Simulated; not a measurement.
```yaml
crystal:
  periodic: [false, false, false]
  atoms:
    - {symbol: C, position_ang: [-1.030658, 1.249169, -0.191033]}
    - {symbol: As, position_ang: [-0.763757, -0.471504, 0.641894]}
    - {symbol: Si, position_ang: [1.556632, -0.363263, 0.720930]}
    - {symbol: S, position_ang: [-0.789415, -1.711902, -1.243442]}
    - {symbol: H, position_ang: [-0.430611, 1.389678, -1.063911]}
    - {symbol: H, position_ang: [-0.831060, 2.082421, 0.542700]}
    - {symbol: H, position_ang: [-2.090490, 1.341613, -0.577007]}
    - {symbol: H, position_ang: [2.100961, -1.690352, 1.170124]}
    - {symbol: H, position_ang: [1.966688, 0.739273, 1.605650]}
    - {symbol: H, position_ang: [2.131593, -0.033616, -0.701133]}
    - {symbol: H, position_ang: [-1.841913, -2.546403, -0.849275]}
basis:
  gaussian: {orbitals: def2-mTZVP}
magnetization: {spin_polarized: true, initial_magnetization: 1}
hamiltonian: {xc: {name: SVWN5}}
accuracy: high
```

```sh
$ dft run in.yaml --threads 4 --pin off --events-out ev --progress --plain --max-ram 10444MiB
```

(1) How does the program answer? (Best estimate.)

Answers

(1) The program gave: The input was rejected before any iteration.
```
Error: a molecule whose nuclei and cores have a total charge of 76 cannot have a net charge of 0 together with 1 unpaired electrons
```
